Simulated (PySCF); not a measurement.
Theory: delta-SCF UKS SCAN, pcX-2 on the ionised atom, pcseg-1 elsewhere, spin-free X2C (PySCF). Geometries: GFN2-xTB; isolated species, one conformer each. Values against the vacuum level.

Question: Order these sites by rising C 1s binding energy.
A. C2 in `[CH2:1]=[CH:2][C@H:3]([F:4])[SiH2:5][OH:6]`
B. C2 in `[O:1]=[C:2]([SiH3:3])[CH2:4][CH2:5][F:6]`
C. C3 in `[CH3:1][O:2][c:3]1[cH:4][n-:5][n:6][n:7]1`
D. C3 in `[CH2:1]=[C:2]1[CH:3]=[CH:4][O:5][SiH2:6]1`
E. C3 in `[CH3:1][C@@H:2]1[CH2:3][O:4][Si@@H:5]1[F:6]`

Answer: C (286.72 eV), D (290.06 eV), A (290.76 eV), E (292.30 eV), B (292.97 eV).

The highest is bonded to O (double bond), C and Si, the lowest to O, N (aromatic in the SMILES) and C (aromatic in the SMILES) in a species of charge -1; the range is 6.25 eV.

Question: Order these sites by rising O 1s binding energy.
A. Oxygen in `C=C1C=CO[SiH2]1`
B. Oxygen in `[SiH2]([C@H](C=C)F)O`
C. Oxygen in `COC1=C[N-]N=N1`
D. Oxygen in `C[C@@H]1CO[Si@@H]1F`

Answer: C (534.45 eV), D (537.88 eV), A (538.31 eV), B (538.74 eV).

The highest is bonded to H and Si, the lowest to 2 C in a species of charge -1; the range is 4.29 eV.

Question: Order these sites by rising Si 1s binding energy.
A. Silicon in `C1[SiH2]O[C@H]1CF`
B. Silicon in `C(F)CC([SiH3])=O`
C. Silicon in `[Si@H]1([C@@H](CO1)C)F`

Answer: B (1846.45 eV), A (1847.32 eV), C (1848.12 eV).

From the lowest up, the atoms are bonded to: C and 3 H (1846.45); O, C and 2 H (1847.32); F, O, C and H (1848.12).

1 of these hole states is spin-contaminated (⟨S²⟩ 0.85, against 0.75; counted from 0.85) and less certain. The basis sets have no added diffuse functions, a weakness for anions.

Cost: 6 timed runs behind this (inputs of 11 to 13 atoms) took 35 s to 3.3 min of wall time each (median 62 s), on one thread of various AMD EPYC, Arm Neoverse and Intel Xeon processors. The hosts were shared, so the times are rough.
